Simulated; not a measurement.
Np LXXII, configuration [Ar] 3d4.

Calculated with a radial shooting solver on a logarithmic mesh with Libxc functionals: Dirac Kohn-Sham, PBE, spin-unpolarised, spherical densities, finite nucleus; open shells fill j = l - 1/2 first; Fermi nuclear charge, rms radius 5.7436 fm.

Energy parts (eV):
total: -633515.91
kinetic: 808487.37
electron-nucleus: -1506655.89
Hartree: 72219.12
exchange-correlation: -7566.52

Orbitals (lengths in bohr, moments of r in powers of bohr; r(90%) holds 90 % of the orbital's charge):
orbital  occ.  eigenvalue (eV)  r(90%)      <r>
1s1/2       2        -124332.8  0.0249  0.01344
2s1/2       2        -27725.81  0.0875  0.05533
2p1/2       2        -27006.30  0.0757  0.04470
2p3/2       4        -22923.88  0.0891  0.05488
3s1/2       2        -10558.53   0.204   0.1389
3p1/2       2        -10264.38   0.195   0.1296
3p3/2       4        -9217.344   0.217   0.1457
3d3/2       4        -8803.103   0.191   0.1244
3d5/2       0        -8581.544   0.197   0.1292
4s1/2       0        -5451.642   0.378   0.2667
4p1/2       0        -5322.874   0.372   0.2596
4p3/2       0        -4927.297   0.401   0.2815

The highest occupied level is 3d3/2 at -8803.1 eV. Summed over all electrons, <r^2> = 0.2818 bohr^2, which gives a Langevin (diamagnetic) susceptibility term of -0.223 x 10^-6 cm^3/mol.

Cost: the calculation behind this took 0.07 s of wall time on one thread (processor not recorded).
